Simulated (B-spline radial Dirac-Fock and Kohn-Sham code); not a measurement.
**Form factor and incoherent scattering function of Am⁷⁴⁺**

System: Am⁷⁴⁺, [Ar] 3d3.

Model: configuration-average Dirac-Fock orbitals. Program: a radial finite-basis atomic code. f₀ is the Fourier transform of the spherical electron density, S the Waller-Hartree incoherent function, and s = sin θ/λ.

```tsv
s (Å⁻¹)	f₀	S
0	21.000	0.000
0.09	20.985	0.015
0.11	20.978	0.022
0.13	20.969	0.031
0.16	20.953	0.047
0.19	20.934	0.066
0.23	20.903	0.097
0.27	20.867	0.133
0.33	20.801	0.198
0.4	20.709	0.290
0.48	20.583	0.415
0.57	20.415	0.580
0.69	20.151	0.838
0.83	19.789	1.189
0.99	19.308	1.647
1.19	18.621	2.290
1.43	17.696	3.134
1.72	16.476	4.213
2.07	14.937	5.528
2.49	13.116	7.036
2.99	11.145	8.652
3.6	9.187	10.318
4.33	7.524	11.908
```

f₀ starts at the number of electrons, 21, and has fallen to half at s ≈ 3.19 Å⁻¹. The sum of ⟨r²⟩ over the electrons is 0.2494 bohr².

Values without a named source are computed, but for edge energies of neutral atoms, which are taken from tables.
